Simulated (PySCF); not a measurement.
From one molecule to another.

First species: C7H8.
Structure used (PBE0-D3(BJ)/def2-SVP), in Å, numbered top down from 1:
```xyz
15
C7H8 angstrom
C      2.5332   -0.9694    0.6006
C      1.3736   -0.7295    0.8597
C     -0.0239   -0.4398    1.1377
C     -1.1107   -0.9843    0.1512
C     -1.5934    0.4418   -0.0764
C     -0.4745    1.2874   -0.5946
C     -0.5311    0.9830    0.8657
H      3.5625   -1.1837    0.3824
H     -0.2626   -0.7488    2.1670
H     -1.8394   -1.6219    0.6696
H     -0.7337   -1.5172   -0.7352
H     -2.6390    0.7456   -0.1654
H     -0.7456    2.3115   -0.8631
H      0.3135    0.8472   -1.2168
H     -0.6067    1.7635    1.6263
```

Second species: C3H5F3S.
Z-matrix (Å and degrees, PBE0-D3(BJ)/def2-SVP geometry), rows numbered from 1:
```
C 
C   1  1.5162
S   2  1.8224  1  109.13
C   3  1.8029  2   98.31  1   178.83
F   4  1.3346  3  112.55  2   -58.60
F   4  1.3261  3  108.38  2  -178.37
F   4  1.3339  3  112.63  2    61.87
H   1  1.1005  2  111.41  3    60.85
H   1  1.1001  2  109.91  3  -179.58
H   1  1.1004  2  111.37  3   -59.99
H   2  1.1000  1  111.35  3   119.24
H   2  1.1003  1  111.28  3  -119.55
```

Levels: CAM-B3LYP/def2-SVPD for dipole moment, HOMO energy, LUMO energy, HOMO–LUMO gap, static isotropic polarisability and electronic spatial extent ⟨r²⟩ about the centre of nuclear charge; TDDFT CAM-B3LYP/def2-SVPD for lowest singlet excitation; PBE0-D3(BJ)/def2-SVP for rotational constant A and rotational constant C. Geometries: PBE0-D3(BJ)/def2-SVP. Each structure is a single optimised conformer of the isolated species, non-relativistic unless stated; the electronic structure was computed with PySCF and density fitting.

The conformers computed, where there is a choice (atom-mapped SMILES and torsion angles):
- `[CH3:1][CH2:2][S:3][C:4]([F:5])([F:6])[F:7]`: C1–C2–S3–C4 179°, C2–S3–C4–F5 -59°

(1) Which has the higher S1 energy?

(2) Which of the two has the higher LUMO energy, and by how much?

(3) Which of the two has the higher ⟨r²⟩, and by how much?

(4) Which of the two has the higher dipole moment, and by how much?

(5) Which has the higher rotational constant C?

(6) Which of the two has the higher rotational constant A, and by how much?

(7) Which has the higher static isotropic polarisability?

(8) Which has the higher HOMO–LUMO gap?

## Answers

(1) The first: 6.39 eV against 5.60 eV, a difference of 0.79 eV.

(2) The first: 1.43 eV against 0.78 eV, a difference of 0.65 eV.

(3) The second: 987 bohr² against 713 bohr², a difference of 274 bohr².

(4) The second: 2.68 D against 0.96 D, a difference of 1.72 D.

(5) The first: 1.888 GHz against 1.231 GHz, a difference of 0.657 GHz.

(6) The first: 5.797 GHz against 4.287 GHz, a difference of 1.510 GHz.

(7) The first: 74.8 au against 61.3 au, a difference of 13.5 au.

(8) The first: 10.31 eV against 9.66 eV, a difference of 0.65 eV.

On the first: A dipole of 0.96 D is allowed in C1, and pure rotational transitions are dipole-allowed. S1 lies 3.92 eV below the HOMO–LUMO gap; its leading configuration is HOMO→LUMO+1, weight 0.25, beside HOMO→LUMO+5, weight 0.12.

On the second: The 10 singlets span 5.60 to 9.18 eV, and their oscillator strengths add up to 0.32. No computed singlet falls in the visible range (750 to 380 nm, 1.65 to 3.26 eV); S1 lies 2.34 eV above its blue end.

Wall times with 12 to 15 atoms in the input: PBE0-D3(BJ)/def2-SVP geometry optimisation (2 runs), 50 to 83 s each; TDDFT CAM-B3LYP/def2-SVPD (2 runs), 64 to 85 s each. They ran on one thread (processor not recorded). This isn't a like-for-like benchmark.
